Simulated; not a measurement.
Program: an electronic-structure code. Geometries: PBE0-D4/def2-TZVP. ΔE: electronic, gas phase. CBS: MP2 limit from def2 TZ/QZ plus the TZ coupled-cluster correction, frozen cores. This one scheme is used for every species. Scalar relativity is left out up to krypton. Each species was taken in one conformer, which may not be the lowest.

`C[S][Zn][NH2]` + `O=CF` → `C[S][Zn][F]` + `NC=O`  (formal exchange of groups at a Zn–N bond)

`C[S][Zn][NH2]`:

```xyz
9

C     0.341    1.461   -1.417
S     1.497    0.789   -0.177
Zn    0.290   -0.669    0.849
N    -0.814   -1.871    1.645
H     0.894    2.215   -1.977
H    -0.519    1.940   -0.950
H     0.003    0.693   -2.111
H    -1.085   -1.705    2.603
H    -0.606   -2.853    1.536
```

`O=CF`:

Z-matrix (Å, degrees):
```
C
O 1 1.174
F 1 1.336 2 122.9
H 1 1.097 2 127.8 3 -180.0
```

`C[S][Zn][F]`:

```xyz
7

C     0.614   -0.408    0.892
S    -0.238    1.167    0.543
Zn   -1.047    0.823   -1.409
F    -1.716    0.563   -3.005
H     1.415   -0.602    0.181
H     1.051   -0.295    1.884
H    -0.079   -1.248    0.914
```

`NC=O`:

```xyz
6

N    -0.236   -0.033    0.649
C     0.220    0.029   -0.620
O    -0.397   -0.321   -1.595
H    -1.159   -0.394    0.824
H     0.327    0.275    1.421
H     1.245    0.444   -0.679
```

```json
{"species": "`C[S][Zn][NH2]`", "CCSD(T)/CBS(def2) energy (Eh)": "-2271.95901"}
{"species": "`O=CF`", "CCSD(T)/CBS(def2) energy (Eh)": "-213.60827"}
{"species": "`C[S][Zn][F]`", "CCSD(T)/CBS(def2) energy (Eh)": "-2315.86770"}
{"species": "`NC=O`", "CCSD(T)/CBS(def2) energy (Eh)": "-169.73435"}
```

Q: Work out ΔE.

A: ΔE = (-2315.86770) + (-169.73435) − (-2271.95901) − (-213.60827) = -0.03477 Eh = -91.3 kJ/mol.

Largest T1 diagnostic among the species: 0.016.

Leaving LDA and LC-ωPBE aside and taking each functional with its dispersion term where it has one, the values, not all of them listed here, spread over 10.9 kJ/mol, from BHLYP-D4 to ωB97M-V. LDA lies +3.3 kJ/mol from PBE without D4. In def2-TZVPP, CCSD(T) changes the Hartree–Fock value by +22.5 kJ/mol (the triples alone add +3.4 kJ/mol) and MP2 changes it by +22.2 kJ/mol.

Wall-clock times of runs on species here (4 to 9 atoms): LC-wPBE/def2-TZVPP single point (4 runs), 0.45 to 2.5 s each; PBE0-D4/def2-TZVPP single point (4 runs), 0.3 to 3.1 s each; CCSD(T)/def2-TZVPP single point (2 runs), 1.4 to 1.8 s each; B97M-V/def2-TZVPP single point (4 runs), 0.85 to 9 s each; PBE0-D4/def2-TZVP relaxation (4 runs), 1.9 to 47 s each; PBE0-D4/def2-TZVP vibrational analysis (4 runs), 5.5 s to 2 min each. They ran on 4 threads of various AMD EPYC and Arm Neoverse processors. The hosts were shared, so the times are rough. The program was a development build.
